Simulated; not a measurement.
CH3AlClFGe: where a starting geometry ends

The starting geometry of this gas-phase singlet was optimised with GFN2-xTB.

```xyz
8

C    -1.6494    0.7822    0.2440
Al   -0.2410    0.4879    1.6167
Cl   -0.3267    1.1551    3.5212
F    -3.1876   -1.5510    0.6480
Ge   -2.2856   -0.8528   -0.7765
H    -2.5235    1.1820    0.7853
H    -1.3495    1.5417   -0.4929
H     0.9782   -0.3745    1.2282
```

Problem. Where would you expect an optimisation with PBE0-D3(BJ)/def2-SVP to take it?

Solution. A new bond forms, giving a structure with F4 bridging Ge5 and Al2, given below by its coordinates. Contacts that close: Al2–F4 (3.71 → 1.89 Å).

The energy falls by 0.87 eV over 18 steps:

| step | E − E(last) (eV) |
| --- | --- |
| 1 | 0.874 |
| 3 | 0.665 |
| 5 | 0.576 |
| 7 | 0.358 |
| 9 | 0.167 |
| 10 | 0.113 |
| 12 | 0.005 |
| 14 | 0.000 |
| 16 | 0.000 |
| 18 | 0.000 |

Final geometry (Å):

```xyz
8

C    -1.6905    0.9626    0.0451
Al   -0.5970    0.0107    1.4601
Cl   -0.9267    0.8083    3.4059
F    -1.9131   -1.3236    1.2146
Ge   -2.6102   -0.6234   -0.4867
H    -2.3328    1.5475    0.7381
H    -1.3279    1.6243   -0.7544
H     0.8131   -0.6358    1.1514
```

No frequencies were run, so the end isn't proven a minimum. Run with an electronic-structure code, 59 s on 2 threads of Intel(R) Xeon(R) Platinum 8259CL CPU @ 2.50GHz (Skylake/Cascade Lake), with other jobs on the host.
